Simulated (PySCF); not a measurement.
## A single-point calculation

Tl(CH3)3 (singlet). PySCF 2.14.0, RKS B3LYP, Tl def2-SVP with ECP60, C def2-SVP, H def2-SVP; non-relativistic Hamiltonian with scalar-relativistic core potentials where named; density fitting; no spin-orbit coupling. Purpose: singlet excitations, Tamm-Dancoff B3LYP. The geometry is a saddle point of the state and level it was relaxed for.

```python
mol = gto.M(atom='''
Tl     0.00000     0.00000    -0.62226
C      2.26084     0.00003    -0.63818
H      2.59790     0.00003    -1.69377
H      2.64507     0.90781    -0.13633
H      2.64509    -0.90775    -0.13634
C     -1.13044     1.95793    -0.63819
H     -1.29897     2.24984    -1.69378
H     -2.10872     1.83679    -0.13634
H     -0.53641     2.74459    -0.13634
C     -1.13039    -1.95795    -0.63819
H     -1.29892    -2.24986    -1.69378
H     -0.53635    -2.74461    -0.13635
H     -2.10868    -1.83684    -0.13635''',
    basis={'Tl': 'def2-SVP', 'C': 'def2-SVP', 'H': 'def2-SVP'},
    ecp={'Tl': 'def2-SVP'},
    charge=0, spin=0)
mf = dft.RKS(mol, xc='B3LYP')
mf.grids.atom_grid = (50, 194)
mf = mf.density_fit()  # fitting sets: Tl def2-universal-JKFIT, C def2-universal-JKFIT, H def2-universal-JKFIT
mf.conv_tol = 1e-08; mf.max_cycle = 55
mf.kernel(dm0)  # dm0: converged density of the relaxed state
td = mf.TDA(); td.nstates = 8; td.kernel()
```

Run from Python with OMP_NUM_THREADS=2; the lines above give its settings. Where DIIS fails, smearing, a level shift and second-order steps follow.
It took 45 s on 2 threads of Arm Neoverse V1, on a shared host, from an already converged density.

**Question.** Where do the frontier levels lie, over both spins?

**Answer.** HOMO -6.43 eV, LUMO -1.10 eV. 

**Question.** What are the Mulliken charges and spins?

**Answer.** 
```csv
atom,charge (e),spin (e)
Tl1,0.424,0.000
C2,-0.263,0.000
H3,0.039,0.000
H4,0.041,0.000
H5,0.041,0.000
C6,-0.263,0.000
H7,0.039,0.000
H8,0.041,0.000
H9,0.041,0.000
C10,-0.263,0.000
H11,0.039,0.000
H12,0.041,0.000
H13,0.041,0.000
```

**Question.** Which singlet excitations follow (Tamm-Dancoff, 8 states)?

**Answer.** 
```tsv
state	eV	oscillator strength
1	4.28	0.0000
2	4.28	0.0000
3	6.12	0.3039
4	6.12	0.3042
5	6.95	0.0000
6	6.98	0.0001
7	7.01	0.1170
8	7.01	0.1174
```
Functionals without range separation put charge-transfer states too low; the basis has no diffuse functions.

The geometry was relaxed with PBE (Tl def2-SVP with ECP60, C def2-SVP, H def2-SVP).
